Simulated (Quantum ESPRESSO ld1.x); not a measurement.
No III, configuration [Rn] 5f14 (the NIST ground configuration).

All-electron calculation, scalar-relativistic Kohn-Sham, exchange-only LDA, spin-polarised, spherical densities, point nucleus. Program: ld1.x of Quantum ESPRESSO 7.5.

Energy parts (Ry):
| part | energy |
|---|---|
| total | -73126.203 |
| kinetic | 91003.596 |
| electron-nucleus | -189744.269 |
| Hartree | 26701.304 |
| exchange | -1086.834 |

Orbitals (lengths in bohr, moments of r in powers of bohr; r(max) is where P^2 peaks; r(90%) holds 90 % of the orbital's charge):
orbital  occ.  eigenvalue (Ry)   <1/r>      <r^2>  r(max)  r(90%)
1s          2         -11052.6   151.3  0.0001916  0.0066  0.0217
2s          2         -2154.04   35.65   0.002826   0.041  0.0764
2p          6         -1709.67   27.62   0.002708   0.036  0.0770
3s          2         -561.475   12.95    0.01819   0.116   0.185
3p          6         -441.149   10.74    0.02053   0.122   0.199
3d         10         -354.265   9.830    0.01728   0.101   0.188
4s          2         -151.696   5.672    0.08224   0.259   0.386
4p          6         -112.644   4.811    0.09956   0.282   0.427
4d         10         -79.5578   4.335     0.1075   0.284   0.451
4f         14         -46.5009   3.995     0.1006   0.242   0.451
5s          2         -35.8384   2.641     0.3313   0.523   0.767
5p          6         -23.2107   2.221     0.4331   0.589   0.882
5d         10         -11.7632   1.866     0.5829   0.654    1.04
5f         14         -1.43833   1.281      1.373   0.786    1.70
6s          2         -5.73749   1.107      1.620    1.09    1.72
6p          6         -2.90932  0.8299      2.735    1.35    2.27
6d          0         -0.88187  0.4731      8.285    2.10    4.11
7s          0         -1.12848  0.3972      11.06    2.78    4.52

The highest occupied level is 5f at -19.569 eV. Summed over all electrons, <r^2> = 51.57 bohr^2, which gives a Langevin (diamagnetic) susceptibility term of -40.8 x 10^-6 cm^3/mol. For comparison, the ionisation energy in NIST's Atomic Spectra Database is 25.8 eV (semi-empirical). In exact Kohn-Sham theory the highest level is minus the ionisation energy, but local and semilocal functionals leave it too shallow, through self-interaction and a potential that decays too fast; potentials with the right tail come closer. The density falls to 0.001 e/bohr^3 at r = 3.45 bohr.

Beside tabulated values, note that scalar-relativistic runs lack spin-orbit coupling.

Run time: the run behind this took 1.5 s of wall time on one thread (processor not recorded).
